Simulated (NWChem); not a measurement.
C$_{2}$H$_{2}$F$_{2}$O$_{2}$; SMILES FC1(F)OCO1

```xyz
8

F      0.0000    -1.0747    -1.1625
C      0.0000     0.0000    -0.3624
F      0.0000     1.0747    -1.1625
O     -1.0275     0.0000     0.5742
C      0.0000     0.0000     1.5783
O      1.0275     0.0000     0.5742
H      0.0000    -0.9106     2.1845
H      0.0000     0.9106     2.1845
```
Atoms are numbered in this order, from 1.

Results from NWChem. All runs use the structure optimised with B3LYP/6-31G* (spherical d). GIAO values for the isolated, static molecule; σ is the absolute isotropic shielding, δ = σ(reference) − σ with the isolated reference molecule computed at the same levels (13C: tetramethylsilane, 19F: trichlorofluoromethane, 1H: tetramethylsilane, 17O: water).

Problem. Estimate the computed values for PBE0/pcSseg-1. Quantities: δ F1 (ppm); δ C2 (ppm); δ O4 (ppm); δ C5 (ppm); δ H7 (ppm).

Solution. 
```json
{
  "δ F1 (ppm)": "-61.2",
  "δ C2 (ppm)": "133.3",
  "δ O4 (ppm)": "142.4",
  "δ C5 (ppm)": "96.0",
  "δ H7 (ppm)": "5.56"
}
```
